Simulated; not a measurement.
Values are calculated unless marked as measured or tabulated.
Exchange energies: the exact (Fock) value of the Kohn-Sham orbitals and density-functional approximations, as 100 (|E| - |E exact|)/|E exact|, negative where the magnitude is too small. Species: Ac+ [Rn] 7s2; Ge2+ [Ar] 3d10 4s2; Cr [Ar] 3d5 4s1; P [Ne] 3s2 3p3. Code: a radial shooting solver on a logarithmic mesh with Libxc functionals. Model: non-relativistic Kohn-Sham, exchange-only LDA, spin-polarised, spherical densities, point nucleus. Every spin shell is full or empty, so the densities are truly spherical. Functionals are evaluated on that one density, not self-consistently.

\begin{tabular}{lrrrr}
functional & Ac+ & Ge2+ & Cr & P \\ \hline
exact (hartree) & -408.014 & -76.7306 & -47.5033 & -22.5219 \\
LDA & -3.66 & -5.62 & -6.39 & -8.04 \\
B88 & +0.03 & +0.29 & +0.38 & +0.03 \\
PBE & -0.37 & -0.20 & -0.14 & -0.49 \\
PW91 & +0.01 & +0.24 & +0.30 & -0.08 \\
PW86 & -0.46 & +0.34 & +0.64 & +0.58 \\
B86b & -0.04 & +0.30 & +0.42 & +0.14 \\
G96 & +0.44 & +0.53 & +0.55 & +0.10 \\
EV93 & -0.58 & +0.35 & +0.84 & +1.36 \\
APBE & +0.19 & +0.69 & +0.86 & +0.66 \\
SCAN & 0.00 & +0.38 & +0.53 & +0.30 \\
r2SCAN & -0.24 & +0.12 & +0.25 & +0.06 \\
Tao-Mo & -0.87 & -0.43 & -0.09 & -0.06 \\
TASK & -1.79 & -2.44 & -2.60 & -2.97 \\
\end{tabular}

Cost: 4 timed runs behind this took 0.17 to 0.45 s of wall time each, on one thread (processor not recorded).
